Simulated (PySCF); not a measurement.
# [PdCl(CO)3]- ([O+]#[C-]->[Pd-]([Cl])(<-[C-]#[O+])<-[C-]#[O+], [C₃ClO₃Pd]-): coupling constants with relativity

Geometry:
```json
{"atom": "Pd1", "x (Å)": "0.026", "y (Å)": "-0.016", "z (Å)": "-0.016"}
{"atom": "Cl2", "x (Å)": "-0.019", "y (Å)": "0.148", "z (Å)": "2.536"}
{"atom": "C3", "x (Å)": "1.939", "y (Å)": "0.022", "z (Å)": "-0.381"}
{"atom": "O4", "x (Å)": "3.073", "y (Å)": "0.044", "z (Å)": "-0.563"}
{"atom": "C5", "x (Å)": "-0.987", "y (Å)": "1.599", "z (Å)": "-0.422"}
{"atom": "O6", "x (Å)": "-1.588", "y (Å)": "2.563", "z (Å)": "-0.582"}
{"atom": "C7", "x (Å)": "-0.886", "y (Å)": "-1.718", "z (Å)": "-0.278"}
{"atom": "O8", "x (Å)": "-1.421", "y (Å)": "-2.728", "z (Å)": "-0.378"}
```

Total charge -1.

Calculated values (PySCF integrals, density fitting): indirect couplings, PBE0/pcJ-1 (dyall-v2z on Pd, pcJ-1 with s functions decontracted on Cl), gas phase, Gaussian nuclear model, PBE0-D3(BJ)/def2-SVP geometry.

Non-relativistic values:
```json
{"coupling": "1J(105Pd,35Cl)", "atoms": "Pd1 – Cl2", "J (Hz)": "-9.1"}
{"coupling": "1J(105Pd,13C)", "atoms": "Pd1 – C3/C5/C7", "J (Hz)": "-107.4"}
{"coupling": "2J(105Pd,17O)", "atoms": "Pd1 – O4/O6/O8", "J (Hz)": "14.5"}
```

Task: What do two-component X2C with spin–orbit coupling give?

Result: 
```json
{"coupling": "1J(105Pd,35Cl)", "atoms": "Pd1 – Cl2", "with spin–orbit (Hz)": "-8.2"}
{"coupling": "1J(105Pd,13C)", "atoms": "Pd1 – C3/C5/C7", "with spin–orbit (Hz)": "-138.4"}
{"coupling": "2J(105Pd,17O)", "atoms": "Pd1 – O4/O6/O8", "with spin–orbit (Hz)": "15.2"}
```

The largest listed coupling, 1J(105Pd,13C), ends at 1.29 times its non-relativistic value. Couplings to Cl carry a basis uncertainty of about 7 % in this double-zeta set. Equivalent partners are averaged, as under fast rotation. Couplings to strongly quadrupolar nuclei (105Pd, 35Cl) are seldom resolved in solution.

Cost: of two timed runs behind this (inputs of 8 atoms), the shorter needed 3.2 min of wall time and the longer 5.6 min, on one thread of Intel Xeon Platinum 8488C. The hosts were shared with other jobs, which can slow a run.
